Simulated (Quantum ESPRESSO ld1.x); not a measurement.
Task: The mean radii <r> (bohr) of the occupied orbitals of an atom or ion are listed with their occupations. Method: scalar-relativistic Kohn-Sham, revPBE, spin-unpolarised, spherical densities, point nucleus; computed with ld1.x of Quantum ESPRESSO 7.5.

orbital  occ.      <r>
1s          2  0.01236
2s          2  0.05189
2p          6  0.04935
3s          2   0.1334
3p          6   0.1389
3d         10   0.1266
4s          2   0.2744
4p          6   0.2927
4d         10   0.2937
4f          2   0.2712

Name the element and its charge.

Result: Z = 98, californium, charge +50: Cf50+ in [Kr] 4d10 4f2. The 1s radius gives Z: for a bare nucleus <r> = (2 gamma + 1)/(2Z) with gamma = sqrt(1 - (Z/c)^2), 0.01223 bohr for Z = 98, and screening makes it slightly larger (0.01236 here). The occupations add up to 48, and the charge is Z minus that.

Timing: the calculation behind this took 0.78 s (wall time) on one thread of Intel Xeon at 2.6 GHz. The host was shared with other jobs, which can slow a run.
